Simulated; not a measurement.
Reactions of `[CH3][Al]([SiH3])[BH]O`.

Program: an electronic-structure code. Geometries: PBE0-D4/def2-TZVP. ΔE: electronic, gas phase. CCSD(T)/CBS is the MP2 limit (def2-TZVPP, def2-QZVPP) plus CCSD(T) − MP2 in def2-TZVPP, frozen cores. This one scheme is used for every species. Functionals use def2-TZVPP. Elements past krypton have def2 core potentials. For As, Sb outer-core shells are correlated without core-valence functions, which leaves a few kJ/mol of doubt a bond. Scalar relativity is left out up to krypton. One conformer a species, not always the lowest.

```
                                                                                         reaction  CCSD/CBS(def2) (kJ/mol)  PBE0-D4 (kJ/mol)  PBE-D4 (kJ/mol)  B2PLYP (kJ/mol)
                 `[CH3][Al]([SiH3])[BH]O` + `FBN[SiH3]` → `FBN([SiH3])[SiH3]` + `[CH3][AlH][BH]O`                      -36               -18              -11              -34
`[CH3][Al]([SiH3])[BH]O` + `[NH2][Al]([OH])[SH]` → `[NH2][Al]([SH])[O][SiH3]` + `[CH3][AlH][BH]O`                     -105               -82              -72             -107
                       `[CH3][Al]([SiH3])[BH]O` + `N[AsH2]` → `[SiH3]N[AsH2]` + `[CH3][AlH][BH]O`                      -47               -28              -20              -46
       `[CH3][Al]([SiH3])[BH]O` + `O[SiH](O)[SiH3]` → `O[SiH]([SiH3])O[SiH3]` + `[CH3][AlH][BH]O`                      -94               -71              -61              -93
                                  `[CH3][Al]([SiH3])[BH]O` + `OCF` → `OBOCF` + `[CH3][AlH][SiH3]`                     -173              -165             -157             -178
                `[CH3][Al]([SiH3])[BH]O` + `[NH2][SbH2]` → `[SiH3][NH][SbH2]` + `[CH3][AlH][BH]O`                      -49               -29              -21              -48
                           `[CH3][Al]([SiH3])[BH]O` + `[AlH3]` → `[CH3][Al]([AlH2])[SiH3]` + `BO`                      -48               -52              -50              -48
                                  `[CH3][Al]([SiH3])[BH]O` + `OBF` → `OBOBF` + `[CH3][AlH][SiH3]`                     -155              -144             -136             -158
                 `[CH3][Al]([SiH3])[BH]O` + `C[SiH](O)O` → `C[SiH](O)O[SiH3]` + `[CH3][AlH][BH]O`                      -97               -74              -64              -97
                    `[CH3][Al]([SiH3])[BH]O` + `[F][AlH2]` → `O[BH][AlH][F]` + `[CH3][AlH][SiH3]`                       -4                -3               -1               -5
```

Question: Give the CCSD(T)/CBS values in the same order. (An estimate is asked.)

Answer: the program gave: -35, -100, -44, -90, -170, -46, -47, -150, -93, -2 kJ/mol.

Largest T1 diagnostic: 0.014, for `O[BH][AlH][F]`.

Wall times of runs on species here (4 to 13 atoms): PBE-D4/def2-TZVPP single point (24 runs), 0.4 to 7.5 s each on 2 to 4 threads, plus one NVIDIA H100 GPU for one of the runs; MP2/def2-QZVPP single point (19 runs), 4.3 to 54 s each on 2 to 4 threads, plus one NVIDIA H100 GPU for 2 of the runs; CCSD(T)/def2-TZVPP single point (24 runs), 0.6 s to 3 min each on 2 to 4 threads, plus one NVIDIA H100 GPU for 3 of the runs; PBE0-D4/def2-TZVP vibrational analysis (22 runs), 3 s to 4.4 min each on 2 to 4 threads, plus one NVIDIA H100 GPU for 2 of the runs. They ran on various AMD EPYC, Arm Neoverse and Intel Xeon processors (where recorded). Some hosts and some GPUs were shared, and the program was a development build.
